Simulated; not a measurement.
`CC(F)OCO` and `CC(F)[O][GaH][NH2]` differ in one atom or group.

PBE0-D4/def2-TZVP geometries, multiplicity 1. Each molecule was computed in one conformer, which needn't be the lowest.

Scalar relativity is left out up to krypton.

```
                                          property  `CC(F)OCO`
              HOMO–LUMO gap (PBE0/def2-TZVPP) / eV        9.62
                 HOMO energy (PBE/def2-TZVPP) / eV       -6.92
                 LUMO energy (PBE/def2-TZVPP) / eV        0.10
  size of the dipole moment (B3LYP/def2-TZVPP) / D        1.97
             LUMO energy (ωB97M-V/def2-TZVPP) / eV        2.41
size of the dipole moment (ωB97M-V/def2-TZVPP) / D        1.96
```

What does the change do to each property? (An estimate is asked.)

The calculation gave: 
```
                                          property  `CC(F)[O][GaH][NH2]`  shift
              HOMO–LUMO gap (PBE0/def2-TZVPP) / eV                  7.15  -2.47
                 HOMO energy (PBE/def2-TZVPP) / eV                 -5.98   0.94
                 LUMO energy (PBE/def2-TZVPP) / eV                 -1.04  -1.14
  size of the dipole moment (B3LYP/def2-TZVPP) / D                  1.52  -0.45
             LUMO energy (ωB97M-V/def2-TZVPP) / eV                  1.42  -0.99
size of the dipole moment (ωB97M-V/def2-TZVPP) / D                  1.49  -0.47
```

With PBE0 the HOMO rises by 1.25 eV and the LUMO falls by 1.24 eV, so the gap narrows by about 2.49 eV. PBE moves the HOMO by 0.94 eV and ωB97M-V by 1.34 eV. Dipoles are sizes alone; their direction can turn.

B3LYP here is the variant with VWN-RPA as its local correlation; programs differ in this.

Positive LUMOs are unbound, so they and the gaps depend on the basis.

Wall times of runs on species here (13 atoms): PBE0-D4/def2-TZVPP single point (2 runs), 3.4 to 7.5 s each; B97M-V/def2-TZVPP single point, 6.5 s; wB97M-V/def2-TZVPP single point (2 runs), 6 to 7.5 s each; PBE0-D4/def2-TZVP relaxation (2 runs), 11 to 71 s each; PBE0-D4/def2-TZVP vibrational analysis, 1.9 min. They ran on one NVIDIA H100 GPU, with 2 threads of AMD EPYC 7R13. The hosts and some GPUs were shared, so the times are rough. The program was a development build.
